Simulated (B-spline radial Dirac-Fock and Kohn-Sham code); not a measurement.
No⁹⁰⁺: scattering cross sections and density moments

System: No⁹⁰⁺, [Ne] 3s2.

Method: Dirac-Fock orbitals of the configuration average with a finite nucleus. Computed with a radial B-spline solver.

```
Sum of ⟨r⟩                          : 0.6227 bohr
Sum of ⟨r²⟩                         : 0.05273 bohr²
Sum of ⟨1/r⟩                        : 590.61 per bohr
Langevin diamagnetic susceptibility : -0.0418 × 10⁻⁶ cm³/mol
Lamb shielding (α²/3)Σ⟨1/r⟩         : 10480 ppm
```

Coherent scattering is the Thomson cross section weighted by f₀², without anomalous dispersion; incoherent scattering is Klein-Nishina weighted by S. The Lamb formula is the non-relativistic shielding expression. Electron correlation is left out. A dash stands where the photon energy is too low for the impulse approximation behind that column.

```
hν (keV)  coherent (b)  incoherent (b)  incoherent per electron (b)
       2         95.71               –                            –
       5         95.29               –                            –
 17.4793         90.05               –                            –
      20         88.43               –                            –
      50         64.35               –                            –
     100         35.74           2.386                        0.199
     500         3.301           2.906                        0.242
    1000        0.9559           2.342                        0.195
```

Incoherent scattering overtakes coherent scattering between 500 and 1000 keV.
